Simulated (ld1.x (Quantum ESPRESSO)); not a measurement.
**Building the ultrasoft potential for Ge (PBE, scalar-relativistic).**

Ge, ultrasoft, made with ld1.x (Quantum ESPRESSO) 7.5 (PBE, scalar-relativistic). Core [Ar], reference 3d10 4s2 4p2. Waves: 4s (bound): rcut 1.40, rcutus 1.50 bohr; 4s channel at -0.25 Ry: rcut 1.40, rcutus 1.50 bohr; 4p (bound): rcut 2.25, rcutus 2.40 bohr; 4p channel at 2.15 Ry: rcut 2.25, rcutus 2.40 bohr; 3d (bound): rcut 1.00, rcutus 1.25 bohr; 3d channel at 2.35 Ry: rcut 1.00, rcutus 1.25 bohr. Local part: all-electron potential smoothed inside 1.05 bohr (lloc = -2). Core correction: none. Augmentation charge: PSQ, inside the norm-conserving radii.

All-electron outer shells of the reference configuration (PBE, scalar-relativistic, ld1.x):

| shell | level (eV) | outermost node (bohr) | outermost maximum (bohr) |
| --- | --- | --- | --- |
| 3s | -168.49 | 0.26 | 0.54 |
| 3p | -115.62 | 0.23 | 0.54 |
| 3d | -29.31 | – | 0.50 |
| 4s | -11.73 | 0.77 | 1.75 |
| 4p | -3.90 | 0.82 | 2.22 |

Q: Estimate the cutoffs (Ry, on a coarse ladder) from which the occupation-weighted sum of valence levels, in a spherical-Bessel basis at the reference potential, stays within 10 and 1 mRy of its value at 400 Ry.

A: 80 Ry and 160 Ry.

Q: Does the potential have ghost states?

A: Ghost state, extra bound levels that the all-electron valence spectrum of the same l lacks: s at -33.5 eV. A true bound ghost makes a file unfit for plane-wave use.

Q: Is the overlap operator S = 1 + Σ q|β⟩⟨β| positive definite (Bessel basis up to 400 Ry)?

A: Yes: its lowest eigenvalue is 0.14 (d channel).

Q: Which valence shell sets the plane-wave cutoff?

A: 3d: its level needs 80 Ry to come within 1 mRy, against 15 Ry for 4s.

Q: Tests: 3d10 4s2 4p1; 3d10 4s2 4p0; 3d10 4s1 4p0; 3d10 4s2 4p2.3; 3d9 4s2 4p3; 3d10 4s2 4p1.5; 3d10 4s1 4p2. Which has the largest error in its energy relative to the reference configuration, and how large is it?

A: 3d9 4s2 4p3, with -325 meV (all-electron minus pseudo) on +29.63 eV.

The calculation behind this took 2.1 s of wall time on one thread (processor not recorded).
